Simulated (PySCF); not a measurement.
Ligands exchanged one at a time, B N(CH3)2-H. Isolated molecules, 0 K electronic values unless said otherwise. One relaxed conformer stands for each flexible species; it need not be the lowest. Strings in code marks are SMILES.

These are PBE0-D4/def2-TZVP // PBE0-D4/def2-SVP (PySCF 2.14.0) values and carry that method's errors. All candidates: neutral, multiplicity 1. Excitations are Tamm–Dancoff values on a coarser integration grid. The basis has no diffuse functions, so Rydberg states are missing or too high.

| Item | Value |
|---|---|
| brightest of the four lowest singlets (TDA) | 6.17 eV |
| S1 excitation (TDA) | 5.74 eV |
| HOMO | -5.88 eV |

Problem. Name which member has these values.
A. `CN(C)BN(C)C` (C–N–B–N torsion -16°, N–B–N–C torsion -16°)
B. `CN(C)B(N(C)C)N(C)C`
C. `BN(C)C` (H–B–N–C torsion 0°)

Solution. A, `CN(C)BN(C)C` (C–N–B–N torsion -16°, N–B–N–C torsion -16°). The others give `BN(C)C` (H–B–N–C torsion 0°): 6.99 eV, 6.99 eV, -7.43 eV; `CN(C)B(N(C)C)N(C)C`: 6.44 eV, 5.56 eV, -5.86 eV
